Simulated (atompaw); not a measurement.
**molybdenum (Mo): PAW (atompaw) pseudisation with PBE, non-relativistic reference atom.**

```
Element                 : molybdenum (Mo)
Generator               : atompaw 4.2.0.5
Type                    : PAW
Functional              : PBE
Relativity              : non-relativistic
Frozen core             : [Ar] 3d10 4s2
Valence charge          : 12
Reference configuration : 4p6 4d5 5s1 5p0
Partial waves           : 5s (bound): rc 2.20 bohr; 5s channel at 0.4 Ry: rc 2.20 bohr; 4p (bound): rc 2.10 bohr; 5p (bound, empty): rc 2.20 bohr; 4d (bound): rc 2.20 bohr; 4d channel at 0.05 Ry: rc 2.20 bohr
Local potential         : bessel scheme, radius 1.90 bohr
Core correction         : smooth core density matched at 1.35 bohr
Augmentation charge     : besselshape compensation charge, radius 1.65 bohr; PAW radius 2.20 bohr; waves and projectors: custom rrkj gramschmidtortho
```

All-electron outer shells of the reference configuration (PBE, non-relativistic, ld1.x):

```csv
shell,level (eV),outermost node (bohr),outermost maximum (bohr)
4s,-60.77,0.53,1.01
4p,-37.72,0.53,1.08
4d,-3.99,0.53,1.37
5s,-3.79,1.38,3.04
5p,-1.03,1.56,4.21
```

(1) Is a potential produced?

## Answers

(1) No. atompaw 4.2.0.5 stopped with "atompaw: The overlap operator has at least one negative eigenvalue!": the overlap operator built from these waves and projectors is not positive definite.

The atompaw run behind this lasted 0.33 s of wall time on one thread (processor not recorded).
